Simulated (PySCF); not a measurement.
A survey of 31P NMR shifts

[PySCF: geometry: GFN2-xTB; shieldings: GIAO PBE0/pcSseg-1; non-relativistic Hamiltonian; gas phase; a single conformation; equivalent nuclei averaged]

Shieldings were converted by a linear fit to measured shifts: 31P: δ = 270.09 − 0.828σ (rms 18.1 ppm, 64 shifts vs H3PO4, solution or neat liquid). A few per cent of atoms miss by over 2 rms, more outside the fitted compound classes.

Problem. Give the 31P shifts of `PCP1CCPCC1`.

Solution. 
| compound | environment | δ (ppm) |
| --- | --- | --- |
| [PH2:1][CH2:2][P:3]1[CH2:4][CH2:5][PH:6][CH2:7][CH2:8]1 | P3: phosphorus bonded to 3 C, in a 6-membered ring | -36.4 |
| [PH2:1][CH2:2][P:3]1[CH2:4][CH2:5][PH:6][CH2:7][CH2:8]1 | P6: phosphorus bonded to 2 C, H, in a 6-membered ring | -83.4 |
| [PH2:1][CH2:2][P:3]1[CH2:4][CH2:5][PH:6][CH2:7][CH2:8]1 | P1: phosphorus bonded to C, 2 H | -153.7 |

Problem. Order these by 31P shift, lowest first.
A. O=C=Pc1cccnc1
B. FC(F)=C(F)[Si@H](F)[SiH2]P
C. Cc1cnc(F)cp1

Solution. B (-254.5 ppm, phosphorus bonded to Si, 2 H), A (-179.6 ppm, phosphorus bonded to 2 C), C (246.8 ppm, phosphorus bonded to 2 C, in a 6-membered ring).

Timing: 4 timed runs behind this (PBE0/pcSseg-1 NMR shielding; inputs of 13 to 21 atoms) needed 24 to 57 s of wall time each, on one thread of various Arm Neoverse and Intel Xeon processors. The hosts were shared with other jobs.
